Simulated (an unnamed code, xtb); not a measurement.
Two structures of ClSi2Sn

Structure a: a doublet given by its coordinates. Structure b: a doublet given by its coordinates. Both are isolated molecules in the gas phase, relaxed with PBE0-D3(BJ)/def2-SVP.

a (Å):

```yaml
atoms:
  - { symbol: Cl, position_ang: [2.2078, 2.9514, -1.3704] }
  - { symbol: Si, position_ang: [0.8005, 1.1868, -1.5493] }
  - { symbol: Si, position_ang: [1.3813, -0.7145, -2.5988] }
  - { symbol: Sn, position_ang: [2.9593, 1.1302, -3.3523] }
```

Close contacts (Å): Cl1–Si2 2.26, Cl1–Sn4 2.79, Si2–Si3 2.25, Si2–Sn4 2.81, Si3–Sn4 2.54.

b (Å):

```xyz
4

Cl   -0.0191    1.7095   -0.7206
Si    1.4629    1.0843   -2.0099
Si    2.3364   -0.3397   -3.3798
Sn    3.7208    1.8981   -2.9533
```

Close contacts (Å): Cl1–Si2 2.06, Si2–Si3 2.16, Si2–Sn4 2.58, Si3–Sn4 2.67.

Task: Estimate which is lower in electronic energy at CCSD(T)/def2-SVP, and by roughly how much.

Result: The CCSD(T)/def2-SVP calculation puts structure b lower, by 35.5 kJ/mol.

Level by level:

```json
{"level": "PBE0-D3(BJ)/def2-SVP", "geometry": "PBE0-D3(BJ)/def2-SVP", "E(b) − E(a) (kJ/mol)": "−31.3", "departure from the last row (kJ/mol)": "+4.2", "job, with rough time for the two": "optimisation, 9.1 min"}
{"level": "HF/def2-SVP", "geometry": "PBE0-D3(BJ)/def2-SVP", "E(b) − E(a) (kJ/mol)": "−53.0", "departure from the last row (kJ/mol)": "−17.5", "job, with rough time for the two": "part of the CCSD(T) run"}
{"level": "MP2/def2-SVP", "geometry": "PBE0-D3(BJ)/def2-SVP", "E(b) − E(a) (kJ/mol)": "−54.3", "departure from the last row (kJ/mol)": "−18.8", "job, with rough time for the two": "part of the CCSD(T) run"}
{"level": "CCSD(T)/def2-SVP", "geometry": "PBE0-D3(BJ)/def2-SVP", "E(b) − E(a) (kJ/mol)": "−35.5", "departure from the last row (kJ/mol)": "", "job, with rough time for the two": "single point, 1.7 min"}
```

None of the levels shown reverses the order. The largest departure from CCSD(T)/def2-SVP is that of MP2/def2-SVP, 18.8 kJ/mol. Levels run at GFN2-xTB geometries aren't shown.

With harmonic frequencies from PBE0-D3(BJ)/def2-SVP (ideal gas, rigid rotor, one conformer each, 400 K, 1 atm): on the last row, ΔE + ΔZPE = −33.3, ΔH = −34.4, ΔG = −31.9 kJ/mol.

Open shells are spin-unrestricted, with notable spin contamination under HF/def2-SVP, MP2/def2-SVP, CCSD(T)/def2-SVP. The correlated steps freeze 19 core orbitals; the filled d shell of Sn is correlated, in a basis made for valence electrons. Atoms past krypton carry core potentials in the def2 sets and no spin–orbit term is included. Mirror images aren't counted in ΔG. Run with the unnamed code; the last row on 1 thread of AMD EPYC (Zen 3) on a shared host.

Cost: 14 timed runs behind this (inputs of 4 atoms), on one thread of AMD EPYC (Zen 3). The machines were shared, and the unnamed code was a development build.
